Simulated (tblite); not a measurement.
Run record: tight-binding relaxation, `C/C(C(=O)F)=C(\[SiH3])C(C)C`.

Computed with GFN2-xTB geometry optimisation, gas phase (tblite 0.8.0). Start geometry: from a force field or distance geometry. The input is one job of a driver script: a line of settings, then coordinates in Å.

Command:
```bash
OMP_NUM_THREADS=1 python probes_run.py task.json out
```

Input:
```
{"job": {"kind": "relax", "xc": "GFN2-xTB", "basis": "xTB"}, "charge": 0, "multiplicity": 1}
C      2.562800     0.397700    -0.094100
C      1.374100    -0.501700     0.171500
C      1.638700    -1.855300     0.650200
O      0.809900    -2.721300     0.916700
F      2.953500    -2.190100     0.803200
C      0.189600     0.019100    -0.032300
Si     0.154600     1.783600    -0.630100
C     -1.077500    -0.649100     0.163700
C     -1.978200    -0.566900    -1.073500
C     -1.854200     0.162700     1.222000
H      2.441900     1.384600     0.391600
H      2.655500     0.547600    -1.177400
H      3.499000    -0.031000     0.297100
H      1.190100     1.898600    -1.649700
H      0.547200     2.598100     0.554000
H     -1.140800     2.158500    -1.159300
H     -1.086900    -1.702000     0.437500
H     -1.766200     0.287000    -1.711500
H     -3.018300    -0.451600    -0.682200
H     -1.966300    -1.543100    -1.621800
H     -2.689200    -0.480200     1.521800
H     -1.181100     0.444400     2.034500
H     -2.263000     1.037400     0.678100
```

What does the run print?

```
step      E/eV     max force
  0    -873.53399    2.965
  1    -873.71519    3.578
  2    -873.84957    0.854
  3    -873.90411    0.849
  4    -873.98299    0.963
  5    -874.06515    0.689
  6    -874.09643    0.433
  7    -874.12074    0.354
  8    -874.14472    0.399
  9    -874.16522    0.323
... (109 lines left out)
119    -874.34439    0.016
120    -874.34447    0.024
121    -874.34455    0.023
122    -874.34463    0.018
123    -874.34469    0.015
124    -874.34473    0.013
125    -874.34477    0.013
126    -874.34481    0.013
127    -874.34485    0.012
128    -874.34488    0.010
```

«max force» is the largest atomic force in eV/Å.

From which step on does the largest force stay under 0.1 eV/Å, and how much energy is left to gain from there?

From step 43 (0.085 eV/Å), 26.3 meV above the end.

Summary of the converged run: energy lowered by 18.7 kcal/mol over 128 steps; largest atomic force 0.010 eV/Å at the end.

The run took 1.0 s on Arm Neoverse V2, one thread (shared host).
Labels such as C1 count atoms from 1, the log's own numbers from 0.
